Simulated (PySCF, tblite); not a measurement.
Isomers of C7H6FO (doublet state), one GFN2-xTB conformer each. Single-point energies are computed at B3LYP/pcH-1 (PySCF, gas phase, no added dispersion term), electronic only. GFN2-xTB treats the open shell by occupation alone, and not every SCF solution was tested for stability.

Task: Rank them by B3LYP/pcH-1 energy, lowest first (kcal/mol).
A. `[OH:1][CH:2][c:3]1[cH:4][cH:5][cH:6][cH:7][c:8]1[F:9]` (doublet state) with H–O1–C2–C3 0°, O1–C2–C3–C4 180°
B. `[O:1]=[CH:2][C:3]1=[CH:4][CH:5]=[CH:6][CH:7][C@@H:8]1[F:9]` (doublet state) with O1–C2–C3–C4 -1°
C. `[O:1]=[CH:2][C@@H:3]1[CH:4][CH:5]=[CH:6][CH:7]=[C:8]1[F:9]` (doublet state) with O1–C2–C3–C4 -90°

Result: A (0.0), B (14.7), C (20.5).

As drawn, the lowest has an O–H bond, which the highest lacks. GFN2-xTB itself gives, in the same order: 0.0, 20.6, 22.7. Both levels put the same isomer lowest; measured from each level's own lowest isomer, the values differ by up to 5.9 kcal/mol (O=CC1=CC=C[CH][C@@H]1F: 20.6 against 14.7).

Task: What happens when harmonic zero-point energies from GFN2-xTB frequencies are added?

Result: 
```csv
SMILES,ZPE (kcal/mol),electronic (kcal/mol),with ZPE (kcal/mol)
O[CH]c1ccccc1F,68.1,0.0,0.0
O=CC1=CC=C[CH][C@@H]1F,67.1,14.7,13.6
O=C[C@@H]1[CH]C=CC=C1F,67.1,20.5,19.4
```

The zero-point energies span 1.0 kcal/mol. The order is unchanged.

Wall time of the runs with 15 atoms in the input: PySCF (3 runs), 66 s to 1.9 min each. They ran on one thread of Arm Neoverse V2 or Intel Xeon at 2.7 GHz. Each time covers all that its run computed. The hosts were shared with other jobs, which can slow a run.
